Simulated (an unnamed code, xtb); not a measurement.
One start relaxed at several levels (xtb for GFN2-xTB, else the unnamed code in def2-TZVP; the unnamed code runs restricted): F2H6Si3, drawn as F[SiH2][Si@@H](F)[SiH3].

```xyz
11

F      0.8873     0.0308     2.4783
F     -0.4892    -1.6679    -1.5940
Si    -0.3068     1.4956    -1.0480
Si     0.3785    -0.5879    -0.6330
Si     0.0246    -1.0560     1.5206
H     -0.0779     1.8137    -2.4651
H     -1.7408     1.6050    -0.7420
H      0.4479     2.4323    -0.2025
H      1.8133    -0.7031    -0.9326
H      0.4740    -2.4270     1.8043
H     -1.4111    -0.9356     1.8140
```
Charge 0, spin multiplicity 1.

Bonds are judged by distance (1.2 times the sum of covalent radii, 1.32 for bridging hydrogen, 1.5 where pieces are held stiffly; atoms across a flat four-ring of two O, N, S or halogen bridges, and doubly bridged s-block atoms, are not joined).

```csv
level,first stationary point,lowering from it (kcal/mol),final structure,point group,F–Si bonds (Å),Si–Si bonds (Å),Si–H bonds (Å),lowest mode (cm⁻¹),"rough cost (core-s, shared machine)"
GFN2-xTB,minimum,0.0,same bonds,C1,1.619 to 1.632,2.306 to 2.321,1.461 to 1.472,28,-
PBE,minimum,0.0,same bonds,C1,1.628 to 1.635,2.356 to 2.370,1.496 to 1.500,27,500
B3LYP (VWN5),minimum,0.0,same bonds,C1,1.615 to 1.623,2.358 to 2.368,1.482 to 1.487,30,900
```

PBE: Another start of this set ends 9.84 kcal/mol lower at this level (F[SiH](F)[SiH2][SiH3]; Cs).
B3LYP (VWN5): Another start of this set ends 9.24 kcal/mol lower at this level (F[SiH](F)[SiH2][SiH3]; Cs).
